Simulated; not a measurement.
Species: the californium ion Cf74+. Configuration: [Ar] 3d6 (the NIST ground configuration). All-electron calculation, Dirac Kohn-Sham, LB94 model potential, spin-unpolarised, spherical densities, finite nucleus; open shells fill j = l - 1/2 first; Fermi nuclear charge, rms radius 5.84 fm (estimated from 0.836 A^(1/3) + 0.57 fm). Program: a radial shooting solver on a logarithmic mesh with Libxc functionals.

Spin-orbit splittings of the eigenvalues, e(l+1/2) - e(l-1/2), with zeta = 2 splitting/(2l+1) and mean radii in bohr:

| shell | occ. | splitting (eV) | zeta (eV) | <r> j=l-1/2 | <r> j=l+1/2 |
|---|---|---|---|---|---|
| 2p | 6 | 5350 | 3567 | 0.04072 | 0.05167 |
| 3p | 6 | 1354 | 902.9 | 0.1203 | 0.1381 |
| 3d | 6 | 275.5 | 110.2 | 0.1177 | 0.1228 |

The run behind this took 0.09 s of wall time on one thread (processor not recorded).
